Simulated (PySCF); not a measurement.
# Computed structure and properties of Th(NC)4

System: Th(NC)4 (singlet); start: template (Td). Method: PySCF 2.14.0, RKS PBE, Th Stuttgart RSC 1997 with ECP60, N def2-SVP, C def2-SVP; non-relativistic Hamiltonian with scalar-relativistic core potentials where named; density fitting; no spin-orbit coupling.

Input of the relaxation:

```python
mol = gto.M(atom='''
Th    -0.00000     0.00000    -0.00000
N      1.35630     1.35630     1.35630
C      2.03760     2.03760     2.03760
N     -1.35630    -1.35630     1.35630
C     -2.03760    -2.03760     2.03760
N      1.35630    -1.35630    -1.35630
C      2.03760    -2.03760    -2.03760
N     -1.35630     1.35630    -1.35630
C     -2.03760     2.03760    -2.03760''',
    basis={'Th': 'Stuttgart RSC 1997', 'N': 'def2-SVP', 'C': 'def2-SVP'},
    ecp={'Th': 'Stuttgart RSC 1997'},
    charge=0, spin=0)
mf = dft.RKS(mol, xc='PBE')
mf.grids.atom_grid = (50, 194)  # f atoms: unpruned, at least (60, 302)
mf = mf.density_fit()  # fitting sets: Th AutoAux, N def2-universal-JKFIT, C def2-universal-JKFIT
mf.conv_tol = 1e-08; mf.max_cycle = 55
mf.kernel(dm0)  # dm0: converged density of the start geometry
# quasi-Newton relaxation in Cartesian coordinates to a largest gradient under 0.00045 Eh/bohr, steps kept in the point group
```

Run from Python with OMP_NUM_THREADS=4; the lines above give its settings. Where DIIS fails, smearing, a level shift and second-order steps follow.
It took 49 s on 4 threads of Arm Neoverse V2, on a shared host, from the converged density of the start.

Course of the relaxation:

```csv
step,energy above end (eV),largest force component within the symmetry (eV/Å)
0,0.2402,1.905
1,0.1045,1.093
2,0.0111,0.223
3,0.0003,0.055
4,0.0000,0.006
5,0.0000,0.000
```

Relaxed geometry (Td):

```xyz
9

Th    0.0000    0.0000    0.0000
N     1.3176    1.3176    1.3176
C     2.0122    2.0122    2.0122
N    -1.3176   -1.3176    1.3176
C    -2.0122   -2.0122    2.0122
N     1.3176   -1.3176   -1.3176
C     2.0122   -2.0122   -2.0122
N    -1.3176    1.3176   -1.3176
C    -2.0122    2.0122   -2.0122
```

```tsv
contact	Å
Th1–N2 (NC)	2.282
Th1–N4 (NC)	2.282
Th1–N6 (NC)	2.282
Th1–N8 (NC)	2.282
```

On the finer grid (75, 302):

```yaml
HOMO: -7.80 eV
LUMO: -4.45 eV
Dipole_about_the_centre_of_mass: 0.00 D
Set_of_Mulliken_populations_of_Th1_outside_the_core_potential: s 4.24, p 12.11, d 11.54, f 0.65
D3_BJ_dispersion_energy_not_in_the_energies: -0.287 eV
```

```
atom  Mulliken (e)  Löwdin (e)  spin (e)
 Th1          1.46       -0.33      0.00
  N2         -0.29        0.01      0.00
  C3         -0.08        0.07      0.00
  N4         -0.29        0.01      0.00
  C5         -0.08        0.07      0.00
  N6         -0.29        0.01      0.00
  C7         -0.08        0.07      0.00
  N8         -0.29        0.01      0.00
  C9         -0.08        0.07      0.00
```

On the grid (50, 194), as all that follows. Harmonic modes: a minimum within the noise of the softest modes; lowest 51 cm⁻¹ (negative: unstable), highest 2038 cm⁻¹, zero-point energy 0.689 eV.

Taking off one NC (charge -1, singlet; the rest: singlet) in vacuum, both parts rigid, costs 9.30 eV; the small basis without counterpoise inflates it. Most of it is the attraction of opposite charges; other ways to part are cheaper, and one spin state was tried for the rest.

Rigid scan of NC along the line from its metal:

| distance to N2 (Å) | energy (eV) |
| --- | --- |
| 1.98 | 0.924 |
| 2.08 | 0.358 |
| 2.18 | 0.078 |
| 2.28 | 0.000 |
| 2.38 | 0.061 |
| 2.48 | 0.214 |
| 2.68 | 0.676 |
| 2.98 | 1.497 |
| 3.38 | 2.490 |

One start shape was tried, so this needn't be the lowest isomer.

No other spin state of this charge was computed.
